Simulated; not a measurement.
Gas-phase electronic energies from the program, PBE0-D4/def2-TZVP geometries. CCSD(T)/CBS adds triple-zeta CCSD(T) − MP2 to the extrapolated MP2 energy (def2 sets, frozen cores). Functionals use def2-TZVPP. For Br outer-core shells are correlated without core-valence functions, which leaves a few kJ/mol of doubt a bond. Scalar relativity is left out up to krypton. One conformer a species, not always the lowest.

Consider the redistribution: `COBBr` + `NC(O)BF` → `COB(O)Br` + `NCBF`.

```
             level  ΔE (kJ/mol)
           PBE0-D4       -193.0
SCS-MP2/def2-TZVPP       -194.6
CCSD(T)/def2-TZVPP       -192.2
    CCSD/CBS(def2)       -198.0
```

**Question.** What does CCSD(T)/CBS give? (An estimate is asked.)

**Answer.** Computed: -195.6 kJ/mol. The listed levels differ from it by 2.6, 1.0, 3.4, -2.4 kJ/mol.

Largest T1 diagnostic among the species: 0.013.

From PBE to PBE0 (25 % exact exchange), in def2-TZVPP and without D4, ΔE moves by −9.4 kJ/mol.

CCSD(T)/CBS has its own doubt, a few kJ/mol and more with outer-core shells, so smaller differences from it don't rank the levels.

Wall-clock times of runs on species here (8 to 10 atoms): PBE0-D4/def2-TZVPP single point (4 runs), 1.4 to 2.7 s each; PBE0-D4/def2-TZVP vibrational analysis (3 runs), 51 s to 2.1 min each. They ran on 2 to 4 threads of Arm Neoverse V1 or Arm Neoverse V2 (where recorded). Some hosts were shared with other jobs. The program was a development build.
